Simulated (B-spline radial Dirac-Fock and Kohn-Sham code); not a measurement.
# Binding energies of Ac⁵⁷⁺

System: Ac⁵⁷⁺, configuration [Ar] 3d10 4s2 4p2; nuclear rms radius 5.6697 fm (A = 227).

Calculated with a radial finite-basis atomic code, using relaxed Dirac-Fock hole states (ΔSCF) with Breit and QED corrections and a finite nucleus. The model has no electron correlation. Energies are counted from the vacuum level.

All terms are in eV, carry their sign (relaxation lowers the binding energy) and add up to the binding energy; ⟨r⟩ is the mean radius of the orbital in the initial state.

```tsv
subshell	−ε (Koopmans)	relaxation	Gaunt	retardation	QED	binding energy	⟨r⟩ (bohr)
K	110851.3	-59.99	-473.14	45.09	-227.71	110135.6	0.014
L1	23290.2	-22.37	-57.92	4.54	-37.04	23177.4	0.059
L2	22536.5	-27.33	-96.60	9.40	-2.39	22419.6	0.048
L3	19270.0	-22.53	-62.75	14.48	-4.71	19194.5	0.058
M1	8182.3	-4.27	-12.97	1.14	-9.07	8157.1	0.152
M2	7848.8	-5.20	-20.97	1.85	-0.88	7823.6	0.143
M3	7063.1	-4.01	-13.56	3.25	-1.35	7047.4	0.159
M4	6553.2	-5.66	-10.03	1.05	0.59	6539.1	0.137
M5	6390.4	-5.14	-7.35	1.14	0.18	6379.2	0.142
N1	3960.9	-0.46	-4.54	0.50	-3.05	3953.4	0.302
N2,3	3646.7	-0.44	-5.43	1.08	-0.41	3641.5	0.320
```

For the deepest level, K (1s), the Breit terms make up -0.389 % of the binding energy, QED -0.207 % and orbital relaxation -0.054 %.

Going to the tabulated ground configuration of the next ion removes an electron from N2,3 (4p), computed at 3641.5 eV. NIST lists 3811 ± 6 eV as the ionisation energy of this species (theoretical), +169.53 eV from the computed value. Where a p, d or f shell is open in either ion the computed value averages over both j values and all terms, while the table refers to the lowest levels; that difference holds spin-orbit splitting (largest in heavy or highly charged ions), term energies where several electrons share open shells, and correlation, and it can reach 10 % or more.
